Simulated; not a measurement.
Cost and result for the atomization energy of CH5AsOS (`O[AsH]CS`) (9 atoms, 8 bonds).

Z-matrix (Å, degrees):
```
C
As 1 1.972
S 1 1.804 2 110.8
H 1 1.091 2 108.2 3 -115.8
H 1 1.091 2 111.2 3 124.7
O 2 1.797 1 96.9 3 75.8
H 2 1.530 1 94.6 3 169.7
H 3 1.344 1 97.0 2 63.8
H 6 0.961 2 108.4 1 -103.2
```

The species carries charge 0 and has multiplicity 1. Correlated methods include outer-core shells of As, which these sets cover unevenly. Scalar relativity is left out up to krypton. All single points use the PBE0-D4/def2-TZVP geometry. It is one conformer, not always the lowest. Program: an electronic-structure code. All runs use 4 threads of a server CPU on a shared host. Times are those of one run each, without the atoms' runs, and a repeat can differ threefold. Electronic energies, without spin–orbit coupling; frozen cores. CCSD(T)/CBS adds CCSD(T) − MP2 in def2-TZVPP to the MP2 limit, and its time is that of the two runs behind it. T1 = 0.012. With those shells the extrapolation isn't a true limit. HSE06 is the plane-wave form, built on full-range PBE exchange.

CCSD(T)/CBS is a level of theory with its own doubt, some kJ/mol a heavy atom from the limit and from the frozen cores, so smaller differences don't rank the functionals.

```csv
level,functions,wall time,atomization (kJ/mol),difference from CCSD(T)/CBS,per bond
LDA (SPW92)/def2-TZVPP,222,1.2 s,3369.5,488.7,61.1
PBE-D4/def2-TZVPP (with forces),222,2.6 s,2943.6,62.8,7.9
PBE0-D4/def2-TZVPP,222,3.4 s,2867.2,-13.6,-1.7
BHLYP-D4/def2-TZVPP,222,3.6 s,2764.9,-115.9,-14.5
HSE06-D4/def2-TZVPP,222,3.8 s,2868.2,-12.6,-1.6
CAM-B3LYP-D4/def2-TZVPP,222,3.9 s,2880.9,0.1,0.0
B2PLYP/def2-TZVPP,222,6 s,2834.2,-46.6,-5.8
PBE-QIDH/def2-TZVPP,222,6 s,2831.7,-49.1,-6.1
CCSD(T)/def2-SVP,103,6 s,2628.1,-252.7,-31.6
ωB97X-V/def2-TZVPP,222,8.5 s,2901.8,21.0,2.6
MP2/def2-QZVPP,423,23 s,2875.6,-5.2,-0.7
CCSD(T)/def2-TZVPP,222,2.5 min,2791.2,-89.6,-11.2
CCSD(T)/CBS(def2),–,2.9 min,2880.8,0.0,0.0
```

At CCSD(T), def2-SVP lies −252.7 kJ/mol from the extrapolated value and def2-TZVPP −89.6 kJ/mol: correlation converges slowly with the basis, and small sets miss more of it in the bonded molecule than in its fragments. From r2SCAN to r2SCAN0 (25 % exact exchange), in def2-TZVPP and without D4, the atomization energy moves by −65.2 kJ/mol: exact exchange takes away binding that semilocal exchange gives to molecules. In def2-TZVPP, CCSD(T) changes the Hartree–Fock value by +881.5 kJ/mol (the triples alone add +54.9 kJ/mol) and MP2 by +912.9 kJ/mol; breaking electron pairs costs correlation energy, which Hartree–Fock lacks.
